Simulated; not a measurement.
Species: S II. Configuration: [He] 2s2 2p5.75 3s2 3p3 4p0.25 (fractional occupations, a model configuration).

Method: scalar-relativistic Kohn-Sham, PBE, spin-polarised, spherical densities, point nucleus; open shells are filled with parallel spins first; computed with a radial shooting solver on a logarithmic mesh with Libxc functionals.

Energy parts (Ry):
total: -794.33474
kinetic: 797.46597
electron-nucleus: -1876.90069
Hartree: 335.00129
exchange-correlation: -49.90131

Orbitals (lengths in bohr, moments of r in powers of bohr; r(max) is where P^2 peaks; r(90%) holds 90 % of the orbital's charge):
orbital  occ.  eigenvalue (Ry)      <r^4>   r(max)  r(90%)      <r>
1s up       1        -178.5125  0.0004124  0.06330   0.173  0.09688
1s down     1        -178.4425  0.0004118  0.06329   0.173  0.09685
2s up       1        -16.98294     0.1317   0.3867   0.745   0.4760
2s down     1        -16.88478     0.1314   0.3872   0.746   0.4763
2p up       3        -12.96931     0.1236   0.3237   0.729   0.4381
2p down  2.75        -12.84973     0.1234   0.3245   0.729   0.4387
3s up       1         -2.29852      13.73    1.368    2.38    1.591
3s down     1         -2.02868      14.77    1.362    2.43    1.606
3p up       3         -1.47257      25.19    1.500    2.77    1.804
3p down     0         -1.21625      29.93    1.506    2.89    1.859
3d up       0         -0.43066      255.7    2.049    4.93    2.927
4s up       0         -0.47690      889.5    4.067    6.77    4.618
4p up    0.25         -0.33093       2104    5.011    8.43    5.719

The highest occupied level is 4p up at -4.503 eV. The configuration is held as typed, so some empty levels lie below it. Spin moment in Bohr magnetons: 3.5.

Cost: the run behind this took 0.19 s of wall time on one thread (processor not recorded).
